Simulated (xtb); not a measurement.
xtb input (GFN2-xTB):

```bash
xtb mol.xyz --gfn 2 --ohess tight --chrg 1 --uhf 0
```
mol.xyz:
```
18

C     -1.66368291     0.27444204     0.28326761
C     -1.24872126    -1.13109359    -0.14947637
C      0.28650640    -1.04740666    -0.47126993
C      0.75316821     0.12903357     0.38983798
C     -0.43079774     1.09313068     0.18670465
N      2.00793004     0.65122288    -0.05533335
H     -2.06445195     0.21982492     1.26936016
H     -2.44987875     0.66234769    -0.38010195
H     -1.43235248    -1.88476709     0.67010279
H     -1.83235591    -1.49811900    -1.04584330
H      0.41087635    -0.89081654    -1.57959535
H      0.77694753    -1.98509131    -0.19562709
H      0.76591380    -0.19504926     1.44138606
H     -0.43862216     1.93014890     0.96251986
H     -0.35017833     1.57738856    -0.80407976
H      2.23801067     1.41077427     0.48455431
H      2.68858019    -0.04480854     0.04818684
H      1.93591879     0.90321133    -1.02973406
```

Output:

```
           -------------------------------------------------
          |                Calculation Setup                |
           -------------------------------------------------

           -------------------------------------------------
          |                 G F N 2 - x T B                 |
           -------------------------------------------------

        Reference                      10.1021/acs.jctc.8b01176
      * Hamiltonian:
        H0-scaling (s, p, d)           1.850000    2.230000    2.230000
        zeta-weighting                 0.500000
      * Dispersion:
        s8                             2.700000
        a1                             0.520000
        a2                             5.000000
        s9                             5.000000
      * Repulsion:
        kExp                           1.500000    1.000000
        rExp                           1.000000
      * Coulomb:
        alpha                          2.000000
        third order                    shell-resolved
        anisotropic                    true
        a3                             3.000000
        a5                             4.000000
        cn-shift                       1.200000
        cn-exp                         4.000000
        max-rad                        5.000000

          ...................................................
          :                      SETUP                      :
          :.................................................:
          :  # basis functions                  36          :
          :  # atomic orbitals                  36          :
          :  # shells                           24          :
          :  # electrons                        36          :
          :  max. iterations                   250          :
          :  Hamiltonian                  GFN2-xTB          :
          :  restarted?                      false          :
          :  GBSA solvation                  false          :
          :  PC potential                    false          :
          :  electronic temp.          300.0000000     K    :
          :  accuracy                    1.0000000          :
          :  -> integral cutoff          0.2500000E+02      :
          :  -> integral neglect         0.1000000E-07      :
          :  -> SCF convergence          0.1000000E-05 Eh   :
          :  -> wf. convergence          0.1000000E-03 e    :
          :  Broyden damping             0.4000000          :
          :  net charge                          1          :
          :  unpaired electrons                  0          :
          ...................................................

 iter      E             dE          RMSdq      gap      omega  full diag
   1    -19.4703213 -0.194703E+02  0.365E+00   12.33       0.0  T
   2    -19.5887536 -0.118432E+00  0.191E+00   10.68       1.0  T
   3    -19.5925735 -0.381990E-02  0.113E+00   10.10       1.0  T
   4    -19.5929415 -0.368021E-03  0.235E-01    9.55       1.0  T
   5    -19.5931526 -0.211100E-03  0.884E-02    9.57       1.0  T
   6    -19.5931567 -0.407175E-05  0.164E-02    9.62       1.4  T
[...]
          |               Frequency Printout                |
           -------------------------------------------------
 projected vibrational frequencies (cm⁻¹)
eigval :       -0.00    -0.00    -0.00    -0.00     0.00     0.00
eigval :      -50.07   151.85   186.89   302.76   434.52   512.17
eigval :      620.77   796.89   834.11   869.17   905.07   919.08
eigval :      959.56  1003.00  1015.15  1031.93  1036.65  1122.84
eigval :     1141.63  1173.58  1187.52  1217.06  1222.10  1267.31
eigval :     1273.94  1295.00  1308.35  1318.45  1318.82  1361.85
eigval :     1430.77  1432.08  1470.43  1482.16  1483.85  1503.38
eigval :     2980.68  2985.47  2995.04  3019.17  3030.88  3034.72
eigval :     3038.25  3044.73  3051.06  3221.22  3249.07  3254.66
 reduced masses (amu)
   1: 10.42   2: 10.19   3:  8.93   4: 10.75   5: 10.21   6:  9.62   7:  5.41   8:  7.80
   9:  1.28  10:  8.52  11:  7.36  12:  9.62  13:  9.47  14:  2.77  15:  4.29  16:  6.86
  17:  4.43  18:  6.02  19:  8.02  20:  3.12  21:  8.65  22:  5.51  23:  6.65  24:  8.86
  25:  7.70  26:  5.02  27:  3.37  28:  2.56  29:  5.37  30:  3.20  31:  4.45  32:  4.19
  33:  2.90  34:  4.81  35:  4.76  36:  2.94  37:  1.65  38:  1.71  39:  1.93  40:  2.01
  41:  1.97  42:  1.96  43:  1.75  44:  1.80  45:  1.81  46:  1.88  47:  1.74  48:  1.75
  49:  1.87  50:  1.58  51:  1.66  52:  1.87  53:  2.06  54:  1.42
 IR intensities (km·mol⁻¹)
   1: 24.90   2: 16.09   3:  2.03   4: 10.65   5:  4.94   6:  3.17   7:  0.00   8:  8.10
   9:  0.01  10: 15.61  11:  9.23  12:  6.07  13:  0.77  14:  2.14  15:  5.94  16: 33.98
  17: 30.85  18:  7.61  19:  0.29  20:  1.61  21: 24.36  22: 10.50  23: 18.12  24:  5.22
  25: 10.50  26:  0.94  27:  7.27  28:  0.03  29:  4.03  30: 11.40  31:  0.32  32:  1.99
  33:  7.59  34: 11.41  35:  4.96  36:221.73  37: 73.31  38: 75.18  39:  0.68  40:  9.81
  41:  8.12  42:  4.37  43:  3.96  44:  1.01  45: 33.27  46:  0.10  47: 12.03  48: 17.75
  49: 25.55  50: 16.93  51: 13.08  52: 53.77  53: 76.22  54: 42.74
 Raman intensities (Ä⁴*amu⁻¹)
   1:  0.00   2:  0.00   3:  0.00   4:  0.00   5:  0.00   6:  0.00   7:  0.00   8:  0.00
   9:  0.00  10:  0.00  11:  0.00  12:  0.00  13:  0.00  14:  0.00  15:  0.00  16:  0.00
  17:  0.00  18:  0.00  19:  0.00  20:  0.00  21:  0.00  22:  0.00  23:  0.00  24:  0.00
  25:  0.00  26:  0.00  27:  0.00  28:  0.00  29:  0.00  30:  0.00  31:  0.00  32:  0.00
  33:  0.00  34:  0.00  35:  0.00  36:  0.00  37:  0.00  38:  0.00  39:  0.00  40:  0.00
  41:  0.00  42:  0.00  43:  0.00  44:  0.00  45:  0.00  46:  0.00  47:  0.00  48:  0.00
Molecule has the following symmetry elements: (sigma)
It seems to be the Cs point group
  49:  0.00  50:  0.00  51:  0.00  52:  0.00  53:  0.00  54:  0.00
 output can be read by thermo (or use thermo option).
 writing <g98.out> molden fake output.
 recommended (thermochemical) frequency scaling factor: 1.0
           -------------------------------------------------
          |             Thermodynamic Functions             |
           -------------------------------------------------

cs  symmetry found (for desy threshold:  0.10E+00) used in thermo

          ...................................................
          :                      SETUP                      :
          :.................................................:
          :  # frequencies                          47      :
          :  # imaginary freq.                       1      :
          :  linear?                             false      :
          :  only rotor calc.                    false      :
          :  symmetry                               cs      :
          :  rotational number                       1      :
          :  scaling factor                  1.0000000      :
          :  rotor cutoff                   50.0000000 cm⁻¹ :
          :  imag. cutoff                  -20.0000000 cm⁻¹ :
          :.................................................:

    mode    ω/cm⁻¹     T·S(HO)/kcal·mol⁻¹    T·S(FR)/kcal·mol⁻¹   T·S(vib)
   ------------------------------------------------------------------------
       1    151.85    -0.78976 ( 98.84%)    -0.72725 (  1.16%)    -0.78904
       2    186.89    -0.67337 ( 99.49%)    -0.66580 (  0.51%)    -0.67333
   ------------------------------------------------------------------------

   temp. (K)  partition function   enthalpy   heat capacity  entropy
                                   cal/mol     cal/K/mol   cal/K/mol   J/K/mol
 298.15  VIB   6.47                 1878.126     16.478     10.008
         ROT  0.138E+06              888.752      2.981     26.495
         INT  0.891E+06             2766.878     19.458     36.504
         TR   0.774E+27             1481.254      4.968     39.256
         TOT                        4248.1323    24.4266    75.7596   316.9781

       T/K    H(0)-H(T)+PV         H(T)/Eh          T*S/Eh         G(T)/Eh
   ------------------------------------------------------------------------
    298.15    0.676983E-02    0.174205E+00    0.359958E-01    0.138209E+00
   ------------------------------------------------------------------------

         :::::::::::::::::::::::::::::::::::::::::::::::::::::
         ::                  THERMODYNAMIC                  ::
         :::::::::::::::::::::::::::::::::::::::::::::::::::::
         :: total free energy         -19.186878793564 Eh   ::
         ::.................................................::
         :: total energy              -19.325088263536 Eh   ::
         :: zero point energy           0.167435459388 Eh   ::
         :: G(RRHO) w/o ZPVE           -0.029225989416 Eh   ::
         :: G(RRHO) contrib.            0.138209469972 Eh   ::
         :::::::::::::::::::::::::::::::::::::::::::::::::::::
imag cut-off (cm-1) :    5.00
 found            1  significant imaginary frequency
 writing imag mode distorted coords to xtbhess.xyz
 for further optimization.

optimized geometry written to: xtbopt.xyz

           -------------------------------------------------
          | TOTAL ENERGY              -19.325088263536 Eh   |
          | TOTAL ENTHALPY            -19.150882974405 Eh   |
          | TOTAL FREE ENERGY         -19.186878793564 Eh   |
          | GRADIENT NORM               0.000208329193 Eh/α |
          | HOMO-LUMO GAP               8.006706849322 eV   |
           -------------------------------------------------

------------------------------------------------------------------------
------------------------------------------------------------------------
 total:
 SCF:
Note: The following floating-point exceptions are signalling: IEEE_UNDERFLOW_FLAG IEEE_DENORMAL
normal termination of xtb
 ANC optimizer:
 analytical hessian:
```

It need not be the lowest isomer of its formula.
